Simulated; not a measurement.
Born–Oppenheimer molecular dynamics of C2H8AlN (12 atoms, charge 0, multiplicity 1). It starts from a rough guess of a transition structure, not a stationary point.

The calculation used an electronic-structure code, UKS PBE/6-31G.

```json
{
  "ensemble": "NVE (velocity Verlet)",
  "time step": "0.5 fs",
  "steps asked": "150",
  "starting velocities drawn for": "600 K",
  "seed": "436836"
}
```

Frames 0.5 fs apart, positions in Å, forces in eV/Å.

Velocities at 25 fs (Å/ps):

```
Al 8.70 -18.04 -2.66
N 8.50 22.82 1.07
C -23.83 12.86 -1.07
H -0.74 -12.53 -6.13
C -3.14 -3.57 2.96
H 25.94 23.21 12.70
H -29.00 -18.14 1.66
H 18.36 27.06 51.72
H 8.39 33.91 -28.44
H -23.99 6.07 12.00
H 2.01 -1.52 25.41
H -30.73 -3.05 -35.10
```

```xyz
12
Properties=species:S:1:pos:R:3:forces:R:3 time_fs=25 energy_less_start_eV=-1.330 T=1633
Al -0.082 0.159 -0.114 -2.47 0.47 0.19
N 1.053 -1.209 0.093 3.14 -0.17 0.40
C -1.855 -0.998 -0.417 1.91 -0.81 -2.39
H -1.552 -2.185 -0.424 -0.69 3.02 -0.29
C 0.365 2.122 0.410 1.86 -2.41 -1.53
H 1.719 -1.142 0.919 -0.51 -0.28 -0.97
H 1.642 -1.367 -0.768 -0.45 -0.53 0.78
H -2.467 -0.797 0.405 -1.33 0.21 2.14
H -2.473 -0.618 -1.296 0.63 -0.89 0.42
H 0.711 2.128 1.413 0.38 -0.13 1.68
H 1.256 2.447 -0.179 -0.22 -0.24 -0.06
H -0.345 2.861 0.296 -2.26 1.76 -0.37
12
Properties=species:S:1:pos:R:3:forces:R:3 time_fs=25.5 energy_less_start_eV=-1.367 T=1661
Al -0.078 0.149 -0.115 -2.69 0.81 0.18
N 1.057 -1.198 0.093 3.35 -0.35 0.85
C -1.867 -0.992 -0.418 1.82 -0.83 -2.08
H -1.553 -2.187 -0.427 -0.80 3.15 -0.27
C 0.363 2.120 0.412 1.34 -1.99 -1.44
H 1.732 -1.131 0.924 -0.69 -0.30 -1.23
H 1.627 -1.376 -0.767 -0.27 -0.59 0.61
H -2.460 -0.783 0.434 -1.04 0.10 1.57
H -2.468 -0.602 -1.310 0.57 -0.94 0.65
H 0.699 2.131 1.421 0.28 -0.09 1.57
H 1.257 2.446 -0.167 -0.14 -0.21 -0.14
H -0.363 2.861 0.278 -1.73 1.24 -0.28
12
Properties=species:S:1:pos:R:3:forces:R:3 time_fs=26 energy_less_start_eV=-1.423 T=1703
Al -0.074 0.141 -0.116 -2.91 1.14 0.17
N 1.062 -1.187 0.094 3.47 -0.51 1.24
C -1.879 -0.986 -0.419 1.66 -0.73 -1.56
H -1.556 -2.182 -0.431 -0.88 3.18 -0.25
C 0.362 2.118 0.413 0.72 -1.48 -1.24
H 1.742 -1.121 0.927 -0.80 -0.31 -1.40
H 1.611 -1.387 -0.763 -0.09 -0.67 0.40
H -2.454 -0.769 0.466 -0.68 -0.04 0.84
H -2.462 -0.588 -1.322 0.48 -0.97 0.84
H 0.689 2.134 1.433 0.14 -0.06 1.31
H 1.257 2.444 -0.154 -0.04 -0.16 -0.21
H -0.385 2.865 0.260 -1.07 0.61 -0.14
12
Properties=species:S:1:pos:R:3:forces:R:3 time_fs=26.5 energy_less_start_eV=-1.473 T=1741
Al -0.070 0.132 -0.118 -3.14 1.46 0.16
N 1.068 -1.175 0.095 3.53 -0.66 1.54
C -1.890 -0.980 -0.421 1.50 -0.56 -0.94
H -1.562 -2.170 -0.436 -0.91 3.09 -0.22
C 0.361 2.115 0.413 0.09 -0.98 -0.96
H 1.751 -1.111 0.925 -0.83 -0.31 -1.46
H 1.595 -1.400 -0.759 0.09 -0.76 0.18
H -2.451 -0.755 0.500 -0.33 -0.18 0.06
H -2.454 -0.577 -1.332 0.36 -0.96 0.96
H 0.678 2.136 1.448 -0.02 -0.03 0.93
H 1.258 2.442 -0.143 0.05 -0.10 -0.28
H -0.410 2.870 0.240 -0.40 0.00 0.02
12
Properties=species:S:1:pos:R:3:forces:R:3 time_fs=27 energy_less_start_eV=-1.504 T=1764
Al -0.067 0.123 -0.119 -3.37 1.77 0.15
N 1.074 -1.164 0.096 3.52 -0.80 1.72
C -1.900 -0.974 -0.422 1.39 -0.33 -0.30
H -1.569 -2.150 -0.441 -0.91 2.88 -0.19
C 0.360 2.112 0.414 -0.46 -0.55 -0.64
H 1.758 -1.102 0.921 -0.78 -0.31 -1.41
H 1.580 -1.415 -0.755 0.24 -0.86 -0.03
H -2.448 -0.742 0.534 -0.03 -0.31 -0.67
H -2.446 -0.568 -1.340 0.21 -0.91 1.02
H 0.667 2.139 1.465 -0.18 -0.01 0.48
H 1.258 2.440 -0.132 0.14 -0.04 -0.34
H -0.436 2.875 0.222 0.23 -0.54 0.19
12
Properties=species:S:1:pos:R:3:forces:R:3 time_fs=27.5 energy_less_start_eV=-1.513 T=1772
Al -0.063 0.115 -0.120 -3.59 2.08 0.14
N 1.081 -1.153 0.098 3.47 -0.95 1.74
C -1.911 -0.968 -0.424 1.34 -0.02 0.31
H -1.579 -2.123 -0.447 -0.87 2.54 -0.16
C 0.359 2.109 0.414 -0.92 -0.23 -0.31
H 1.763 -1.093 0.913 -0.64 -0.31 -1.24
H 1.565 -1.431 -0.750 0.34 -0.95 -0.18
H -2.446 -0.729 0.567 0.20 -0.41 -1.30
H -2.437 -0.561 -1.345 0.04 -0.82 1.01
H 0.656 2.141 1.484 -0.33 0.01 0.03
H 1.259 2.438 -0.121 0.21 0.01 -0.38
H -0.461 2.878 0.203 0.75 -0.96 0.35
12
Properties=species:S:1:pos:R:3:forces:R:3 time_fs=28 energy_less_start_eV=-1.504 T=1765
Al -0.060 0.106 -0.121 -3.79 2.36 0.12
N 1.089 -1.142 0.100 3.36 -1.11 1.55
C -1.921 -0.962 -0.426 1.33 0.38 0.86
H -1.590 -2.090 -0.453 -0.77 2.03 -0.14
C 0.358 2.106 0.415 -1.26 0.00 0.00
H 1.766 -1.086 0.902 -0.40 -0.29 -0.96
H 1.550 -1.450 -0.746 0.37 -1.01 -0.25
H -2.443 -0.718 0.597 0.34 -0.48 -1.81
H -2.428 -0.556 -1.348 -0.15 -0.70 0.93
H 0.645 2.143 1.502 -0.45 0.02 -0.40
H 1.260 2.436 -0.112 0.25 0.05 -0.39
H -0.484 2.880 0.185 1.17 -1.26 0.49
12
Properties=species:S:1:pos:R:3:forces:R:3 time_fs=28.5 energy_less_start_eV=-1.478 T=1745
Al -0.058 0.098 -0.123 -3.98 2.63 0.10
N 1.097 -1.132 0.102 3.20 -1.31 1.14
C -1.931 -0.956 -0.427 1.32 0.93 1.37
H -1.604 -2.053 -0.459 -0.60 1.31 -0.11
C 0.357 2.103 0.415 -1.50 0.15 0.25
H 1.768 -1.079 0.889 -0.06 -0.27 -0.56
H 1.537 -1.472 -0.743 0.34 -1.01 -0.21
H -2.439 -0.707 0.622 0.42 -0.52 -2.20
H -2.420 -0.553 -1.349 -0.35 -0.54 0.79
H 0.632 2.146 1.519 -0.53 0.02 -0.78
H 1.262 2.434 -0.103 0.26 0.08 -0.39
H -0.505 2.878 0.169 1.48 -1.47 0.60
12
Properties=species:S:1:pos:R:3:forces:R:3 time_fs=29 energy_less_start_eV=-1.430 T=1707
Al -0.056 0.090 -0.124 -4.14 2.88 0.08
N 1.105 -1.121 0.104 2.99 -1.56 0.52
C -1.940 -0.950 -0.428 1.30 1.65 1.82
H -1.619 -2.012 -0.466 -0.35 0.35 -0.09
C 0.355 2.100 0.416 -1.65 0.23 0.44
H 1.771 -1.073 0.874 0.37 -0.24 -0.06
H 1.524 -1.495 -0.740 0.25 -0.96 -0.06
H -2.434 -0.698 0.642 0.45 -0.54 -2.48
H -2.412 -0.551 -1.348 -0.56 -0.34 0.59
H 0.618 2.149 1.535 -0.59 0.02 -1.09
H 1.265 2.432 -0.096 0.23 0.10 -0.36
H -0.522 2.873 0.154 1.69 -1.58 0.68
12
Properties=species:S:1:pos:R:3:forces:R:3 time_fs=29.5 energy_less_start_eV=-1.358 T=1651
Al -0.054 0.083 -0.125 -4.28 3.10 0.06
N 1.115 -1.111 0.106 2.73 -1.85 -0.24
C -1.950 -0.943 -0.429 1.23 2.57 2.23
H -1.634 -1.970 -0.473 -0.02 -0.85 -0.09
C 0.353 2.097 0.416 -1.70 0.26 0.57
H 1.774 -1.067 0.860 0.87 -0.20 0.50
H 1.512 -1.521 -0.737 0.13 -0.85 0.17
H -2.428 -0.689 0.656 0.43 -0.54 -2.65
H -2.405 -0.550 -1.345 -0.77 -0.13 0.35
H 0.602 2.151 1.548 -0.61 0.01 -1.32
H 1.268 2.430 -0.089 0.17 0.09 -0.31
H -0.535 2.864 0.140 1.82 -1.61 0.73
12
Properties=species:S:1:pos:R:3:forces:R:3 time_fs=30 energy_less_start_eV=-1.266 T=1581
Al -0.053 0.075 -0.126 -4.37 3.29 0.04
N 1.124 -1.101 0.108 2.45 -2.17 -1.05
C -1.959 -0.936 -0.430 1.13 3.61 2.59
H -1.650 -1.930 -0.480 0.37 -2.20 -0.11
C 0.350 2.094 0.417 -1.68 0.25 0.62
H 1.779 -1.062 0.846 1.36 -0.16 1.03
H 1.500 -1.549 -0.733 0.00 -0.68 0.46
H -2.421 -0.683 0.664 0.37 -0.52 -2.71
H -2.401 -0.549 -1.342 -0.97 0.09 0.09
H 0.585 2.154 1.557 -0.60 0.00 -1.47
H 1.271 2.429 -0.083 0.08 0.07 -0.25
H -0.544 2.852 0.129 1.86 -1.58 0.76
12
Properties=species:S:1:pos:R:3:forces:R:3 time_fs=30.5 energy_less_start_eV=-1.181 T=1518
Al -0.052 0.068 -0.128 -4.44 3.46 0.03
N 1.134 -1.092 0.111 2.22 -2.50 -1.75
C -1.968 -0.929 -0.430 1.05 4.59 2.86
H -1.665 -1.896 -0.487 0.76 -3.50 -0.15
C 0.347 2.091 0.418 -1.58 0.19 0.62
H 1.788 -1.057 0.835 1.76 -0.13 1.45
H 1.489 -1.579 -0.729 -0.13 -0.46 0.76
H -2.413 -0.677 0.665 0.28 -0.48 -2.68
H -2.398 -0.548 -1.338 -1.14 0.30 -0.17
H 0.567 2.156 1.564 -0.57 -0.02 -1.55
H 1.275 2.427 -0.078 -0.03 0.04 -0.17
H -0.548 2.835 0.119 1.82 -1.48 0.76
```

Of the whole run (75 fs, mean temperature of the second half 1592 K): The conserved energy stayed within 0.67 meV per atom of its start (net change 0.54 meV per atom), so the integration is sound. The kinetic energy rose, since the run started high on the potential surface and went downhill. A run of 0.075 ps of so small a system gives no equilibrium averages. The orbitals were unrestricted but ended closed-shell. Limits of this set-up: no polarisation functions.

Run time: 7.7 min on 1 thread of Arm Neoverse V2, on a shared host, peak memory 0.13 GiB.
